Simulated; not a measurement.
`ClC[BH][GeH3]` + CH₄ → `CC[BH][GeH3]` + HCl  (formal exchange of groups at a C–Cl bond)

Gas-phase electronic energies from the program, PBE0-D4/def2-TZVP geometries. CBS: MP2 limit from def2 TZ/QZ plus the TZ coupled-cluster correction, frozen cores. This one scheme is used for every species. Functionals use def2-TZVPP. B3LYP here is the variant with VWN-RPA as its local correlation; programs differ in this. For Ge outer-core shells are correlated without core-valence functions, which leaves a few kJ/mol of doubt a bond. Scalar relativity is left out up to krypton. Each species was taken in one conformer, which may not be the lowest. Close contacts that the SMILES don't draw, and that count in the energies: B···Cl 2.16 Å in `ClC[BH][GeH3]`.

`ClC[BH][GeH3]`:

Cartesian coordinates in Å:
```
Cl -1.097 -0.869 1.648
C -1.187 -1.076 -0.165
B -0.651 0.383 -0.052
Ge 1.368 0.782 -0.111
H -0.528 -1.899 -0.427
H -2.225 -1.266 -0.422
H -1.455 1.265 -0.022
H 1.812 1.798 0.957
H 2.213 -0.496 0.076
H 1.749 1.379 -1.483
```

CH₄:

```xyz
5

C     0.000    0.000    0.000
H    -0.403   -0.711    0.721
H    -0.817    0.440   -0.572
H     0.681   -0.516   -0.677
H     0.539    0.786    0.527
```

`CC[BH][GeH3]`:

Z-matrix (Å, degrees):
```
C
C 1 1.522
H 1 1.093 2 111.3
H 1 1.093 2 112.0 3 120.4
H 1 1.093 2 111.1 3 -119.4
B 2 1.551 1 119.7 3 55.5
H 2 1.107 1 110.4 3 -62.8
H 2 1.099 1 111.4 3 -175.7
Ge 6 2.070 2 123.2 1 -9.2
H 6 1.199 2 117.9 1 172.9
H 9 1.544 6 111.0 2 -55.1
H 9 1.539 6 114.2 2 -176.6
H 9 1.544 6 110.5 2 62.3
```

HCl:

Z-matrix (Å, degrees):
```
Cl
H 1 1.279
```

```json
{"level": "r2SCAN-D4", "ΔE (kJ/mol)": "2.7"}
{"level": "PBE", "ΔE (kJ/mol)": "6.5"}
{"level": "r2SCAN", "ΔE (kJ/mol)": "3.1"}
{"level": "B3LYP", "ΔE (kJ/mol)": "-2.8"}
{"level": "CCSD/def2-TZVPP", "ΔE (kJ/mol)": "-10.6"}
{"level": "MP2/def2-QZVPP", "ΔE (kJ/mol)": "1.0"}
{"level": "HF/CBS(def2)", "ΔE (kJ/mol)": "-21.8"}
{"level": "MP2/CBS(def2)", "ΔE (kJ/mol)": "1.6"}
```

(1) What does CCSD(T)/CBS give? (Estimate.)

Largest T1 diagnostic among the species: 0.012.

Answers

(1) The calculation gave: -3.8 kJ/mol. The listed levels differ from it by 6.5, 10.3, 6.9, 1.0, -6.8, 4.8, -18.0, 5.4 kJ/mol.

In def2-TZVPP, CCSD(T) changes the Hartree–Fock value by +16.4 kJ/mol (the triples alone add +6.0 kJ/mol) and MP2 changes it by +21.8 kJ/mol. From PBE to PBE0 (25 % exact exchange), in def2-TZVPP and without D4, ΔE moves by −6.4 kJ/mol.

CCSD(T)/CBS has its own doubt, a few kJ/mol and more with outer-core shells, so smaller differences from it don't rank the levels.

Wall-clock times of runs on species here (2 to 13 atoms): PBE0-D4/def2-TZVPP single point (4 runs), 0.2 to 3.5 s each on 2 to 4 threads; r2SCAN-D4/def2-TZVPP single point (4 runs), 0.6 to 6 s each on 2 to 4 threads; PBE0-D4/def2-TZVP vibrational analysis (3 runs), 1.5 to 73 s each on 2 to 4 threads; PBE0-D4/def2-TZVP relaxation (4 runs), 0.65 to 28 s each on 2 to 4 threads; CCSD(T)/def2-TZVPP single point (4 runs), 0.25 s to 4.3 min each on 2 to 4 threads; MP2/def2-QZVPP single point (2 runs), 13 to 33 s each on 4 threads. They ran on Arm Neoverse V1 or Intel Xeon 6975P-C (where recorded). Some hosts were shared with other jobs. The program was a development build.
